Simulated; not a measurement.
Reactions of C$_{2}$H$_{6}$ClFSn (`[CH3][SnH]([F])[CH2]Cl`).

Program: an electronic-structure code. Geometries: PBE0-D4/def2-TZVP. ΔE: electronic, gas phase. CCSD(T)/CBS adds triple-zeta CCSD(T) − MP2 to the extrapolated MP2 energy (def2 sets, frozen cores). This one scheme is used for every species, atoms too. Functionals use def2-TZVPP. Open shells (•) are unrestricted, without spin–orbit coupling. Spin–orbit coupling would lower the free atoms: a little for C, Cl, F; strongly for Sn. Elements past krypton have def2 core potentials. Bonds to Br, Ge, Sn are less sure, by a few kJ/mol each and by 10 to 20 or more in all where they break to atoms, as the def2 sets lack core-valence functions. Scalar relativity is left out up to krypton. One conformer a species, not always the lowest. Close contacts that the SMILES don't draw, and that count in the energies: Cl···B 2.18 Å in `[AlH2][BH]CCl`.

| reaction | PBE-D4 (eV) | B2PLYP (eV) | MP2/CBS(def2) (eV) | PBE0-D4 (eV) | CCSD(T)/CBS(def2) (eV) |
| --- | --- | --- | --- | --- | --- |
| `[CH3][SnH]([F])[CH2]Cl` + NH₃ → `[CH3][SnH]([NH2])[F]` + `CCl` | -0.18 | -0.26 | -0.20 | -0.20 | -0.20 |
| `[CH3][SnH]([F])[CH2]Cl` + H₂ → `[CH3][SnH2][CH2]Cl` + H–F | 0.54 | 0.54 | 0.54 | 0.45 | 0.51 |
| `[CH3][SnH]([F])[CH2]Cl` + `F[SiH3]` → `[CH3][SnH]([F])[SiH2]F` + `CCl` | -0.45 | -0.33 | -0.23 | -0.43 | -0.28 |
| `[CH3][SnH]([F])[CH2]Cl` + H₂O → `[CH3][SnH]([OH])[F]` + `CCl` | -0.50 | -0.59 | -0.46 | -0.48 | -0.48 |
| `[CH3][SnH]([F])[CH2]Cl` → 2 C• + Cl• + F• + 6 H• + Sn• | 38.75 | 37.61 | 38.87 | 38.11 | 38.44 |
| `[CH3][SnH]([F])[CH2]Cl` + `[BH2][AlH2]` → `[AlH2][BH]CCl` + `[CH3][SnH2][F]` | -0.43 | -0.28 | -0.25 | -0.39 | -0.24 |
| `[CH3][SnH]([F])[CH2]Cl` + `O[SiH](Cl)[GeH3]` → `CO[SiH](Cl)[GeH3]` + `[F][SnH2][CH2]Cl` | 0.98 | 0.99 | 1.17 | 0.98 | 1.07 |
| `[CH3][SnH]([F])[CH2]Cl` → `[F][SnH2][CH2]Cl` + `[CH2]` (triplet) | 4.95 | 4.80 | 5.13 | 4.85 | 4.95 |
| `[CH3][SnH]([F])[CH2]Cl` + HBr → `[CH3][SnH]([F])[Br]` + `CCl` | -1.34 | -1.40 | -1.38 | -1.39 | -1.36 |
| `[CH3][SnH]([F])[CH2]Cl` + H₂ → `[F][SnH2][CH2]Cl` + CH₄ | -0.32 | -0.38 | -0.18 | -0.35 | -0.26 |

Largest T1 diagnostic: 0.013, for `[CH3][SnH]([OH])[F]`.

Wall times of runs on species here (2 to 12 atoms): PBE0-D4/def2-TZVPP single point (21 runs), 0.05 to 13 s each on 2 to 4 threads; PBE-D4/def2-TZVPP single point (21 runs), 0.1 to 8 s each on 2 to 4 threads; PBE0-D4/def2-TZVP vibrational analysis (16 runs), 0.15 s to 2.7 min each on 2 to 4 threads; PBE0-D4/def2-TZVP relaxation (21 runs), 0.15 s to 3.3 min each on 2 to 4 threads, plus one NVIDIA H100 GPU for 3 of the runs. They ran on various AMD EPYC, Arm Neoverse and Intel Xeon processors (where recorded). Some hosts and some GPUs were shared with other jobs. The program was a development build.
